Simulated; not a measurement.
Question: Species: Bk XLII. Configuration: [Kr] 4d10 4f10. Method: scalar-relativistic Kohn-Sham, r2SCAN, spin-polarised, spherical densities, finite nucleus; open shells are filled with parallel spins first (spin-orbit coupling, left out, can overturn this in heavy ions); meta-GGA in the generalised Kohn-Sham scheme; Fermi nuclear charge, rms radius 5.82 fm (estimated from 0.836 A^(1/3) + 0.57 fm); computed with a radial shooting solver on a logarithmic mesh with Libxc functionals. Some entries of the table are withheld. Estimate them.

| orbital | occ. | eigenvalue (eV) | r(max) (bohr) | <r^2> (bohr^2) |
|---|---|---|---|---|
| 1s down | 1 | -133787.0 | 0.007358 | 0.0002247 |
| 1s up | 1 | -133787.0 | 0.007358 | 0.0002247 |
| 2s up | 1 | -26841.48 | 0.04442 | 0.003329 |
| 2s down | 1 | -26841.36 | 0.04442 | 0.003329 |
| 2p up | 3 | -22158.60 | 0.03856 | 0.003066 |
| 2p down | 3 | -22158.42 | 0.03856 | 0.003066 |
| 3s up | 1 | -8045.604 | 0.1260 | 0.02122 |
| 3s down | 1 | -8037.343 | 0.1259 | 0.02119 |
| 3p up | 3 | -6754.876 | 0.1300 | 0.02321 |
| 3p down | 3 | -6745.949 | 0.1299 | 0.02317 |
| 3d up | 5 | -5726.834 | 0.1066 | 0.01939 |
| 3d down | 5 | -5719.986 | 0.1065 | 0.01935 |
| 4s up | 1 | -3167.131 | 0.2766 | 0.09272 |
| 4s down | 1 | -3155.897 | 0.2768 | 0.09294 |
| 4p up | 3 | -2729.827 | 0.2963 | 0.1072 |
| 4p down | 3 | -2719.679 | 0.2964 | 0.1075 |
| 4d up | 5 | -2328.489 | 0.2961 | 0.1120 |
| 4d down | 5 | -2318.161 | 0.2963 | 0.1125 |
| 4f up | 7 | -1933.401 | 0.2496 | 0.09949 |
| 4f down | 3 | -1920.886 | 0.2501 | 0.1001 |
| 5s up | 0 | (1) | 0.5282 | 0.3086 |
| 5s down | 0 | (2) | 0.5292 | 0.3100 |
| 5p up | 0 | -1453.904 | 0.5710 | 0.3584 |
| 5p down | 0 | -1448.827 | 0.5723 | 0.3603 |

Answer: 
(1) 5s up eigenvalue (eV): -1628.942
(2) 5s down eigenvalue (eV): -1623.138

Run time: the calculation behind this took 0.24 s on one thread (processor not recorded).
